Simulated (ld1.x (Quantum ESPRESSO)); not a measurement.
**LDA (PZ) TM dataset for radium, scalar-relativistic all-electron reference.**

* Element: Ra
* Generator: ld1.x (Quantum ESPRESSO) 7.5
* Type: norm-conserving Troullier–Martins (Kleinman–Bylander form)
* Functional: LDA (PZ)
* Relativity: scalar-relativistic
* Frozen core: [Rn]
* Valence charge: 2
* Reference configuration: 6d0 7s1 7p0 (charge +1)
* Partial waves: 7s (bound): rc 3.70 bohr; 6d (bound, empty): rc 4.20 bohr; 7p (bound, empty): rc 3.55 bohr
* Local potential: the p channel
* Core correction: none

* Cutoffs needed: 6 Ry and 6 Ry (the cutoffs (Ry, on a coarse ladder) from which the occupation-weighted sum of valence levels, in a spherical-Bessel basis at the reference potential, stays within 10 and 1 mRy of its value at 400 Ry)
* Ghost test: ghost states, extra bound levels that the all-electron valence spectrum of the same l lacks: s at -53.5 eV, p at -2.04 eV; a true bound ghost makes a file unfit for plane-wave use (spherical-Bessel basis up to 400 Ry, 20 bohr box)
* Largest excitation error: -1325 meV (all-electron minus pseudo) for 6d0 7s0 7p1, out of 7 test configurations

Time and hardware: the run behind this needed 3.5 s (wall time) on one thread (processor not recorded).
